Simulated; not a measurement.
Basis-set extrapolation for CH₉NSSi₂, SMILES `NC[SiH]([SiH3])S` (PBE0-D4/def2-TZVP geometry, frozen core). Multiplicity 1, RHF reference.

```
                       def2-TZVPP    def2-QZVPP
                 HF  -1073.046885  -1073.080652
    MP2 correlation     -0.821953     -0.883236
CCSD(T) correlation     -0.930907       not run
```

Energies in hartree. Use E(X) = E(∞) + A·exp(−7.88·√X) for Hartree–Fock and E(X) = E(∞) + B·X^(−2.97) for correlation, with X = 3 and 4, and add CCSD(T) minus MP2 of the smaller set to the MP2 limit.

**Question.** What is the CCSD(T) energy at the basis-set limit?

**Answer.** HF limit: -1073.080652 + (-0.033767) × 0.13774 = -1073.08530. MP2 limit: -0.883236 + (-0.061283) × 0.74074 = -0.92863. Higher-order term: -0.930907 − (-0.821953) = -0.10895. Total: -1074.12288 hartree, 380.9 kJ/mol below CCSD(T)/def2-TZVPP.

Wall-clock times of runs on this molecule (14 atoms): PBE0-D4/def2-TZVPP single point, 3 s; PBE0-D4/def2-TZVP relaxation, 36 s. They ran on one NVIDIA H100 GPU, with 2 threads of AMD EPYC 7R13. The hosts and some GPUs were shared, so the times are rough. The program was a development build.
